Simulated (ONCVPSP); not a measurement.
**What one change does to a pseudopotential (Pa (Z = 91), ONCV)**

| Property | Result |
| --- | --- |
| Element | protactinium (Pa) |
| Generator | ONCVPSP 4.0.1 |
| Type | optimised norm-conserving Vanderbilt (ONCV) |
| Functional | PBE |
| Relativity | scalar-relativistic |
| Frozen core | [Xe] 4f14 5d10 |
| Valence charge | 13 |
| Reference configuration | 5f2 6s2 6p6 6d1 7s2 |
| Partial waves | 6s+7s: rc 2.20 bohr, ncon 4, nbas 8, qcut 5.7 1/bohr, 2 projectors; 6p: rc 2.60 bohr, ncon 4, nbas 7, qcut 5.6 1/bohr, 3 projectors, debl 0.5 Ha; 6d: rc 4.00 bohr, ncon 5, nbas 9, qcut 4.1 1/bohr, 2 projectors, debl 2.7 Ha; 5f: rc 2.10 bohr, ncon 3, nbas 8, qcut 9.1 1/bohr, local |
| Local potential | the f channel |
| Core correction | polynomial model core, fcfact 0.25 |

In the p channel the program set the typed energies aside and used -0.823, 0.250, 0.750 Ha.

All-electron outer shells of the reference configuration (PBE, scalar-relativistic, ld1.x):

| shell | level (eV) | outermost node (bohr) | outermost maximum (bohr) |
| --- | --- | --- | --- |
| 5d | -93.11 | 0.43 | 0.82 |
| 6s | -45.67 | 0.80 | 1.39 |
| 6p | -22.40 | 0.91 | 1.65 |
| 7s | -4.16 | 1.79 | 3.54 |
| 6d | -2.37 | 1.10 | 2.46 |
| 5f | -2.35 | 0.45 | 1.11 |

Change: reference 5f2 6s2 6p6 6d1 7s1.75 7p0.25; wave 6p: rc 2.60 bohr, ncon 4, nbas 7, qcut 5.6 1/bohr, 3 projectors, debl 0.5 Ha becomes 6p+7p: rc 2.60 bohr, ncon 4, nbas 7, qcut 5.6 1/bohr, 3 projectors, debl 0.5 Ha.

Cutoffs: the cutoffs (Ha) at which the residual kinetic energy of the hardest occupied pseudo-wave falls to 1 and 0.1 mHa per electron; they do not see the model core or the augmentation charge, which bear on the density cutoff. Errors are all-electron minus pseudo energies relative to the spin-unpolarised reference configuration.

Problem. What does the change do?

Solution. The potential gets neither clearly harder nor softer (29 Ha and 33 Ha → 29 Ha and 33 Ha); both files keep a bound ghost (s); the number of tests with a reliable result goes from 3 to 4.

```csv
quantity,base,changed
"cutoff, loose",29 Ha,29 Ha
"cutoff, tight",33 Ha,33 Ha
loose cutoff by channel,"s 12 Ha, p 9.2 Ha, d 4.5 Ha, f 29 Ha","s 12 Ha, p 9.2 Ha, d 4.5 Ha, f 29 Ha"
bound ghosts,s,s
GHOST(+) flags under 300 eV,"d at 100.7 eV, p at 110.5 eV","d at 100.5 eV, p at 105.6 eV"
tests with a reliable result,3 of 4,4 of 4
s: phases at 2.23 bohr within 0.05 rad from the reference energy up to (Ha; the scan ends near 5),3.1,3.0
p: phases at 2.64 bohr within 0.05 rad from the reference energy up to (Ha; the scan ends near 5),4.0,3.8
d: phases at 4.06 bohr within 0.05 rad from the reference energy up to (Ha; the scan ends near 5),3.7,3.7
f: phases at 2.13 bohr within 0.05 rad from the reference energy up to (Ha; the scan ends near 5),0.8,0.8
"rms error of d²Exc/dni dnj with the model core, mHa",1.13,0.94
```

 A true bound ghost makes a file unfit for plane-wave use even where its test errors are small: the radial tests pick states by their node count and pass the ghost by.

Run times: of two timed runs behind this, the shorter took 5.8 s of wall time and the longer 6.1 s, on one thread (processor not recorded).
